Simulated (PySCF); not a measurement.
Telling isomers of C8H11P apart by NMR

Gas phase, single conformer, one averaged value for each set of equivalent atoms, no relativistic terms. GFN2-xTB geometry; PBE0/pcSseg-1 with gauge-including orbitals; PySCF 2.14.

References, each an isolated molecule treated in the same way: TMS for 1H (σref 31.72) and 13C (σref 186.93). Splittings of carbon signals by F and P are missing where no couplings were computed. Where no couplings were computed, multiplicities follow the n + 1 count of equivalent neighbours, and m marks all less simple cases (inequivalent or close neighbours, rings, F or P nearby). Shifts are as computed. Against solution values, carbons near 30 ppm lie about +3 ppm off and those near 130 ppm about +5 ppm. Of 1211 compounds with measured shifts, 218 miss one by over three times the rms of a fit or turn the order of signals round; such compounds aren't used in these exercises.

(1) Tabulate the signals of `CC(C)c1ccccp1`, `C=CC1C=CP(C)C=C1`, `CP(C)c1ccccc1` and their relative energies.

(2) What is the quickest way to tell C=CC1C=CP(C)C=C1 from CP(C)c1ccccc1?

(3) What is the quickest way to tell CC(C)c1ccccp1 from C=CC1C=CP(C)C=C1?

(4) What is the quickest way to tell CC(C)c1ccccp1 from CP(C)c1ccccc1?

## Answers

(1) 
```tsv
SMILES	carbon types	δC	δH	E rel. (kcal/mol)
CC(C)c1ccccp1	1×C 5×CH 2×CH3	197.1, 165.5, 137.6, 136.2, 134.4, 45.9, 32.6	9.24 (m, 1H), 8.01 (m, 1H), 7.94 (m, 1H), 7.68 (m, 1H), 2.83 (m, 1H), 1.58 (d, 6H)	6.3
C=CC1C=CP(C)C=C1	6×CH 1×CH2 1×CH3	142.8, 140.1, 138.9, 117.7, 51.1, 14.8	6.67 (m, 2H), 6.44 (m, 2H), 5.71 (m, 1H), 5.21 (m, 1H), 4.97 (m, 1H), 3.65 (m, 1H), 1.25 (m, 3H)	43.8
CP(C)c1ccccc1	1×C 5×CH 2×CH3	153.3, 134.4, 133.6, 131.9, 18.5	7.60 (m, 2H), 7.53 (m, 2H), 7.47 (m, 1H), 1.30 (m, 6H)	0.0
```

Energies are electronic energies at PBE0/pcSseg-1 on these geometries, without zero-point or thermal terms, each for the one conformer computed, which needn't be the lowest.

(2) Count the carbon signals: 6 against 5. The first has a terminal =CH2 carbon at 117.7 ppm, the second a substituted aromatic carbon (C) at 153.3 ppm. Their most deshielded carbons lie at 142.8 and 153.3 ppm. In the proton spectra the most deshielded non-exchanging signals are 6.67 (m, 2H) and 7.60 (m, 2H).

(3) Count the carbon signals: 7 against 6. The first has a substituted aromatic carbon (C) at 197.1 ppm, the second a terminal =CH2 carbon at 117.7 ppm. Their most deshielded carbons lie at 197.1 and 142.8 ppm. In the proton spectra the most deshielded non-exchanging signals are 9.24 (m, 1H) and 6.67 (m, 2H).

(4) Count the carbon signals: 7 against 5. The first has an sp3 CH on an aromatic ring at 45.9 ppm, the second a substituted aromatic carbon (C) at 153.3 ppm. Their most deshielded carbons lie at 197.1 and 153.3 ppm. In the proton spectra the most deshielded non-exchanging signals are 9.24 (m, 1H) and 7.60 (m, 2H).

Cost: 3 timed runs behind this (PBE0/pcSseg-1 NMR shielding; inputs of 20 atoms) took 40 to 51 s of wall time each, on one thread of Arm Neoverse V1 or Intel Xeon Platinum 8375C (where recorded). Some hosts were shared, so the times are rough.
